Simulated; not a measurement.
Start from `FC1([SiH3])COC1` and change one atom or group to get `FC1COC1`.

PBE0-D4/def2-TZVP geometries, multiplicity 1.

```
                                        property  `FC1([SiH3])COC1`
               HOMO energy (PBE/def2-TZVPP) / eV              -6.00
size of the dipole moment (B3LYP/def2-TZVPP) / D               0.89
  size of the dipole moment (PBE/def2-TZVPP) / D               0.73
               LUMO energy (PBE/def2-TZVPP) / eV              -0.51
             LUMO energy (B3LYP/def2-TZVPP) / eV               0.12
              HOMO energy (PBE0/def2-TZVPP) / eV              -7.54
```

Problem. What does the change do to each property? (An estimate is asked.)

Solution. The calculation gave: 
| property | `FC1COC1` | shift |
| --- | --- | --- |
| HOMO energy (PBE/def2-TZVPP) / eV | -5.99 | 0.01 |
| size of the dipole moment (B3LYP/def2-TZVPP) / D | 1.11 | 0.22 |
| size of the dipole moment (PBE/def2-TZVPP) / D | 1.04 | 0.31 |
| LUMO energy (PBE/def2-TZVPP) / eV | 0.11 | 0.62 |
| LUMO energy (B3LYP/def2-TZVPP) / eV | 0.82 | 0.70 |
| HOMO energy (PBE0/def2-TZVPP) / eV | -7.61 | -0.07 |

With PBE0 the HOMO falls by 0.07 eV and the LUMO rises by 0.79 eV, so the gap widens by about 0.86 eV. PBE moves the HOMO by 0.01 eV and ωB97M-V by -0.13 eV. Dipoles are sizes alone; their direction can turn.

B3LYP here is the variant with VWN-RPA as its local correlation; programs differ in this.

Positive LUMOs are unbound, so they and the gaps depend on the basis.

Wall times of runs on species here (10 to 13 atoms): PBE0-D4/def2-TZVPP single point (2 runs), 1.6 to 3.2 s each on 2 to 4 threads, plus one NVIDIA H100 GPU for one of the runs; PBE0-D4/def2-TZVP relaxation (2 runs), 14 to 18 s each on 2 to 4 threads, plus one NVIDIA H100 GPU for one of the runs. They ran on AMD EPYC 7R13 or Arm Neoverse V2. The hosts and some GPUs were shared with other jobs. The program was a development build.
